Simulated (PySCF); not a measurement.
PySCF input file for C2H7BO3, SMILES C(O)CB(O)O, PBE/def2-TZVP. Geometry optimised at PBE0-D3(BJ)/def2-SVP. The values are those of a single conformer.

```python
import numpy as np
from pyscf import gto, scf, dft, lo
from pyscf.data import radii
from pyscf.prop.polarizability import rks as pol

mol = gto.M(
    atom='''
    O    -2.68308769    0.00653375    0.48503551
    C    -1.44654189   -0.35667029   -0.07390339
    C    -0.27565534    0.44697881    0.47175672
    B     1.12956253    0.08749306   -0.15663713
    O     2.19172991    0.94848068   -0.16968683
    O     1.31553478   -1.14680019   -0.69480244
    H    -2.63973160   -0.16894885    1.43056229
    H    -1.23946105   -1.43743435    0.04825637
    H    -1.54157477   -0.18572786   -1.15807790
    H    -0.18942575    0.26809334    1.56295331
    H    -0.49573888    1.52427161    0.36838107
    H     1.98430164    1.80686455    0.20905504
    H     2.21358494   -1.25214875   -1.02943452
    ''',
    basis='def2-TZVP',
    charge=0,
    spin=0,
    max_memory=1600,
    verbose=4,
)
mf = dft.RKS(mol, xc='pbe').density_fit(auxbasis='def2-universal-jkfit')
mf.grids.level = 3
mf.conv_tol = 1e-10
mf.max_cycle = 100
mf.kernel()
mf.analyze()

# [left out here: the lines that compute and print the populations, bond orders and multipoles]
```

Log of the run:

```
[...]
MO #196 energy= 5.47611925899398   occ= 0
MO #197 energy= 5.47652682411685   occ= 0
MO #198 energy= 5.50171436014691   occ= 0
MO #199 energy= 5.60191340277358   occ= 0
MO #200 energy= 5.64604519239775   occ= 0
MO #201 energy= 5.67333901574247   occ= 0
MO #202 energy= 5.6948543028308    occ= 0
MO #203 energy= 5.8174960864403    occ= 0
MO #204 energy= 6.12457052741573   occ= 0
MO #205 energy= 6.16089501296057   occ= 0
MO #206 energy= 6.17704226538219   occ= 0
MO #207 energy= 6.20114847124098   occ= 0
MO #208 energy= 6.25816765039407   occ= 0
MO #209 energy= 6.32626745000062   occ= 0
MO #210 energy= 6.36379134012413   occ= 0
MO #211 energy= 6.53688542302254   occ= 0
MO #212 energy= 6.55491996755094   occ= 0
MO #213 energy= 6.57674425418491   occ= 0
MO #214 energy= 6.60024750146663   occ= 0
MO #215 energy= 6.60505903905532   occ= 0
MO #216 energy= 6.65658321776646   occ= 0
MO #217 energy= 6.71759615169575   occ= 0
MO #218 energy= 6.79517996356487   occ= 0
MO #219 energy= 6.83891062434672   occ= 0
MO #220 energy= 7.01594558705999   occ= 0
MO #221 energy= 7.08232211690503   occ= 0
MO #222 energy= 7.17373269240699   occ= 0
MO #223 energy= 15.6795270607195   occ= 0
MO #224 energy= 22.1498263809093   occ= 0
MO #225 energy= 22.2247722348357   occ= 0
MO #226 energy= 43.0809541841644   occ= 0
MO #227 energy= 43.1906852127599   occ= 0
MO #228 energy= 43.3868905784893   occ= 0
 ** Mulliken pop on meta-lowdin orthogonal AOs  **
 ** Mulliken pop  **
pop of  0 O 1s            1.99993
pop of  0 O 2s            1.63760
pop of  0 O 3s            0.00554
pop of  0 O 4s            0.00068
pop of  0 O 5s            0.00004
pop of  0 O 2px           1.55923
pop of  0 O 2py           1.88764
pop of  0 O 2pz           1.40250
pop of  0 O 3px           0.00451
pop of  0 O 3py           0.00743
pop of  0 O 3pz           0.00572
pop of  0 O 4px           0.00009
pop of  0 O 4py           0.00011
pop of  0 O 4pz           0.00020
pop of  0 O 3dxy          0.00201
pop of  0 O 3dyz          0.00129
pop of  0 O 3dz^2         0.00327
pop of  0 O 3dxz          0.00179
pop of  0 O 3dx2-y2       0.00255
pop of  0 O 4dxy          0.00014
pop of  0 O 4dyz          0.00008
pop of  0 O 4dz^2         0.00013
pop of  0 O 4dxz          0.00009
pop of  0 O 4dx2-y2       0.00018
pop of  0 O 4f-3          0.00009
pop of  0 O 4f-2          0.00004
pop of  0 O 4f-1          0.00014
pop of  0 O 4f+0          0.00050
pop of  0 O 4f+1          0.00004
pop of  0 O 4f+2          0.00009
pop of  0 O 4f+3          0.00009
pop of  1 C 1s            1.99986
pop of  1 C 2s            0.98889
pop of  1 C 3s            0.00343
pop of  1 C 4s            0.00056
pop of  1 C 5s            0.00005
pop of  1 C 2px           0.82551
pop of  1 C 2py           1.07937
pop of  1 C 2pz           1.06619
pop of  1 C 3px           0.00786
pop of  1 C 3py           0.00402
pop of  1 C 3pz           0.00272
pop of  1 C 4px           0.00058
pop of  1 C 4py           0.00040
pop of  1 C 4pz           0.00048
pop of  1 C 3dxy          0.00263
pop of  1 C 3dyz          0.00157
pop of  1 C 3dz^2         0.00205
pop of  1 C 3dxz          0.00147
pop of  1 C 3dx2-y2       0.00168
pop of  1 C 4dxy          0.00010
pop of  1 C 4dyz          0.00015
pop of  1 C 4dz^2         0.00033
pop of  1 C 4dxz          0.00018
pop of  1 C 4dx2-y2       0.00043
pop of  1 C 4f-3          0.00056
pop of  1 C 4f-2          0.00004
pop of  1 C 4f-1          0.00018
pop of  1 C 4f+0          0.00073
pop of  1 C 4f+1          0.00009
pop of  1 C 4f+2          0.00010
pop of  1 C 4f+3          0.00027
pop of  2 C 1s            1.99985
pop of  2 C 2s            1.02158
pop of  2 C 3s            0.00181
pop of  2 C 4s            0.00103
pop of  2 C 5s            0.00005
pop of  2 C 2px           1.12222
pop of  2 C 2py           1.09178
pop of  2 C 2pz           1.10692
pop of  2 C 3px           0.00221
pop of  2 C 3py           0.00244
pop of  2 C 3pz           0.00225
pop of  2 C 4px           0.00058
pop of  2 C 4py           0.00061
pop of  2 C 4pz           0.00041
pop of  2 C 3dxy          0.00062
pop of  2 C 3dyz          0.00035
pop of  2 C 3dz^2         0.00086
pop of  2 C 3dxz          0.00042
pop of  2 C 3dx2-y2       0.00093
pop of  2 C 4dxy          0.00031
pop of  2 C 4dyz          0.00011
pop of  2 C 4dz^2         0.00039
pop of  2 C 4dxz          0.00017
pop of  2 C 4dx2-y2       0.00041
pop of  2 C 4f-3          0.00064
pop of  2 C 4f-2          0.00004
pop of  2 C 4f-1          0.00021
pop of  2 C 4f+0          0.00073
pop of  2 C 4f+1          0.00007
pop of  2 C 4f+2          0.00010
pop of  2 C 4f+3          0.00027
pop of  3 B 1s            1.99955
pop of  3 B 2s            0.68898
pop of  3 B 3s            0.00609
pop of  3 B 4s            0.00049
pop of  3 B 5s            0.00117
pop of  3 B 2px           0.70613
pop of  3 B 2py           0.59752
pop of  3 B 2pz           0.53966
pop of  3 B 3px           0.01278
pop of  3 B 3py           0.01182
pop of  3 B 3pz           0.00426
pop of  3 B 4px           0.00126
pop of  3 B 4py           0.00252
pop of  3 B 4pz           0.00071
pop of  3 B 3dxy          0.00205
pop of  3 B 3dyz          0.00374
pop of  3 B 3dz^2         0.00214
pop of  3 B 3dxz          0.00158
pop of  3 B 3dx2-y2       0.00303
pop of  3 B 4dxy          0.00068
pop of  3 B 4dyz          0.00017
pop of  3 B 4dz^2         0.00023
pop of  3 B 4dxz          0.00033
pop of  3 B 4dx2-y2       0.00083
pop of  3 B 4f-3          0.00024
pop of  3 B 4f-2          0.00036
pop of  3 B 4f-1          0.00050
pop of  3 B 4f+0          0.00066
pop of  3 B 4f+1          0.00041
pop of  3 B 4f+2          0.00041
pop of  3 B 4f+3          0.00028
pop of  4 O 1s            1.99993
pop of  4 O 2s            1.57280
pop of  4 O 3s            0.00354
pop of  4 O 4s            0.00110
pop of  4 O 5s            0.00004
pop of  4 O 2px           1.74728
pop of  4 O 2py           1.42696
pop of  4 O 2pz           1.73365
pop of  4 O 3px           0.00346
pop of  4 O 3py           0.00502
pop of  4 O 3pz           0.00278
pop of  4 O 4px           0.00028
pop of  4 O 4py           0.00012
pop of  4 O 4pz           0.00018
pop of  4 O 3dxy          0.00293
pop of  4 O 3dyz          0.00149
pop of  4 O 3dz^2         0.00216
pop of  4 O 3dxz          0.00204
pop of  4 O 3dx2-y2       0.00180
pop of  4 O 4dxy          0.00025
pop of  4 O 4dyz          0.00009
pop of  4 O 4dz^2         0.00025
pop of  4 O 4dxz          0.00014
pop of  4 O 4dx2-y2       0.00008
pop of  4 O 4f-3          0.00036
pop of  4 O 4f-2          0.00008
pop of  4 O 4f-1          0.00015
pop of  4 O 4f+0          0.00020
pop of  4 O 4f+1          0.00011
pop of  4 O 4f+2          0.00017
pop of  4 O 4f+3          0.00018
pop of  5 O 1s            1.99993
pop of  5 O 2s            1.57323
pop of  5 O 3s            0.00341
pop of  5 O 4s            0.00104
pop of  5 O 5s            0.00004
pop of  5 O 2px           1.52485
pop of  5 O 2py           1.67976
pop of  5 O 2pz           1.68953
pop of  5 O 3px           0.00413
pop of  5 O 3py           0.00380
pop of  5 O 3pz           0.00274
pop of  5 O 4px           0.00039
pop of  5 O 4py           0.00028
pop of  5 O 4pz           0.00013
pop of  5 O 3dxy          0.00129
pop of  5 O 3dyz          0.00217
pop of  5 O 3dz^2         0.00176
pop of  5 O 3dxz          0.00158
pop of  5 O 3dx2-y2       0.00381
pop of  5 O 4dxy          0.00011
pop of  5 O 4dyz          0.00022
pop of  5 O 4dz^2         0.00019
pop of  5 O 4dxz          0.00011
pop of  5 O 4dx2-y2       0.00018
pop of  5 O 4f-3          0.00014
pop of  5 O 4f-2          0.00010
pop of  5 O 4f-1          0.00010
pop of  5 O 4f+0          0.00016
pop of  5 O 4f+1          0.00010
pop of  5 O 4f+2          0.00044
pop of  5 O 4f+3          0.00020
pop of  6 H 1s            0.65490
pop of  6 H 2s            0.00695
pop of  6 H 3s            0.00603
pop of  6 H 2px           0.00114
pop of  6 H 2py           0.00209
pop of  6 H 2pz           0.00072
pop of  7 H 1s            0.89494
pop of  7 H 2s            0.00424
pop of  7 H 3s            0.00270
pop of  7 H 2px           0.00026
pop of  7 H 2py           0.00075
pop of  7 H 2pz           0.00015
pop of  8 H 1s            0.87602
pop of  8 H 2s            0.00438
pop of  8 H 3s            0.00266
pop of  8 H 2px           0.00016
pop of  8 H 2py           0.00011
pop of  8 H 2pz           0.00069
pop of  9 H 1s            0.87439
pop of  9 H 2s            0.00376
pop of  9 H 3s            0.00225
pop of  9 H 2px           0.00012
pop of  9 H 2py           0.00010
pop of  9 H 2pz           0.00054
pop of  10 H 1s           0.87859
pop of  10 H 2s           0.00458
pop of  10 H 3s           0.00231
pop of  10 H 2px          0.00015
pop of  10 H 2py          0.00050
pop of  10 H 2pz          0.00009
pop of  11 H 1s           0.63079
pop of  11 H 2s           0.00708
pop of  11 H 3s           0.00634
pop of  11 H 2px          0.00113
pop of  11 H 2py          0.00074
pop of  11 H 2pz          0.00150
pop of  12 H 1s           0.63593
pop of  12 H 2s           0.00786
pop of  12 H 3s           0.00637
pop of  12 H 2px          0.00089
pop of  12 H 2py          0.00104
pop of  12 H 2pz          0.00130
 [note: PySCF takes these on meta-Lowdin orbitals]
 ** Mulliken atomic charges  **
charge of    0O =     -0.52374
charge of    1C =      0.00751
charge of    2C =     -0.36037
charge of    3B =      0.40945
charge of    4O =     -0.50967
charge of    5O =     -0.49594
charge of    6H =      0.32816
charge of    7H =      0.09697
charge of    8H =      0.11598
charge of    9H =      0.11885
charge of   10H =      0.11377
charge of   11H =      0.35243
charge of   12H =      0.34660
Dipole moment(X, Y, Z, Debye):  1.68320,  0.76216,  1.22596
Mulliken charges [-0.4003 -0.0357 -0.3409  0.2118 -0.3771 -0.3832  0.2836  0.1045  0.1019
  0.1042  0.1044  0.3142  0.3127] spin [0. 0. 0. 0. 0. 0. 0. 0. 0. 0. 0. 0. 0.]
lowdin charges [-0.0192 -0.3667 -0.2338 -0.9571  0.1985  0.2187  0.1646  0.124   0.1349
  0.1642  0.1569  0.2058  0.2092] spin [0. 0. 0. 0. 0. 0. 0. 0. 0. 0. 0. 0. 0.]
meta_lowdin charges [-0.5237  0.0075 -0.3604  0.4095 -0.5097 -0.4959  0.3282  0.097   0.116
  0.1188  0.1138  0.3524  0.3466] spin [0. 0. 0. 0. 0. 0. 0. 0. 0. 0. 0. 0. 0.]
IAO charges [-0.5482 -0.0437 -0.4584  0.4812 -0.5459 -0.533   0.3476  0.1243  0.1462
  0.1483  0.1444  0.372   0.3652] spin [0. 0. 0. 0. 0. 0. 0. 0. 0. 0. 0. 0. 0.]
bond order O1-C2: Mayer 1.043, Wiberg (Lowdin) 1.621
bond order O1-C3: Mayer 0.017, Wiberg (Lowdin) 0.130
bond order C2-C3: Mayer 0.996, Wiberg (Lowdin) 1.235
bond order C2-B4: Mayer 0.026, Wiberg (Lowdin) 0.198
bond order C3-B4: Mayer 0.993, Wiberg (Lowdin) 1.193
bond order C3-O5: Mayer -0.014, Wiberg (Lowdin) 0.107
bond order B4-O5: Mayer 1.356, Wiberg (Lowdin) 1.986
bond order C3-O6: Mayer -0.028, Wiberg (Lowdin) 0.105
bond order B4-O6: Mayer 1.371, Wiberg (Lowdin) 1.998
bond order O5-O6: Mayer 0.005, Wiberg (Lowdin) 0.113
bond order O1-H7: Mayer 0.903, Wiberg (Lowdin) 1.024
bond order C2-H7: Mayer 0.011, Wiberg (Lowdin) 0.104
bond order C2-H8: Mayer 0.956, Wiberg (Lowdin) 0.867
bond order C2-H9: Mayer 0.946, Wiberg (Lowdin) 0.864
bond order C3-H10: Mayer 0.918, Wiberg (Lowdin) 0.790
bond order B4-H10: Mayer 0.030, Wiberg (Lowdin) 0.128
bond order C3-H11: Mayer 0.936, Wiberg (Lowdin) 0.804
bond order B4-H11: Mayer 0.015, Wiberg (Lowdin) 0.116
bond order B4-H12: Mayer 0.024, Wiberg (Lowdin) 0.147
bond order O5-H12: Mayer 0.880, Wiberg (Lowdin) 0.948
bond order B4-H13: Mayer 0.026, Wiberg (Lowdin) 0.153
bond order O6-H13: Mayer 0.874, Wiberg (Lowdin) 0.938
dipole / D [1.6832 0.7622 1.226 ] traceless quadrupole (Buckingham) / D A [[-8.3792  1.3479 -4.2734]
 [ 1.3479  3.1394  0.8608]
 [-4.2734  0.8608  5.2399]]
ESP charges [-0.6504  0.3331 -0.2484  0.5615 -0.667  -0.6967  0.3847 -0.0131  0.0399
  0.0477  0.0347  0.4095  0.4645]
Isotropic polarizability 52.0988455118
Polarizability anisotropy 11.010904839
```

Self-consistency was reached. The polarizability is in bohr³. The anisotropy that PySCF prints uses only the diagonal elements of the tensor in this frame; it leaves out the off-diagonal ones (xy 1.58, xz −4.07, yz 3.82 bohr³), so it is lower than the true, rotation-invariant anisotropy.

Cost: about 3.0 core-minutes (a rough figure).
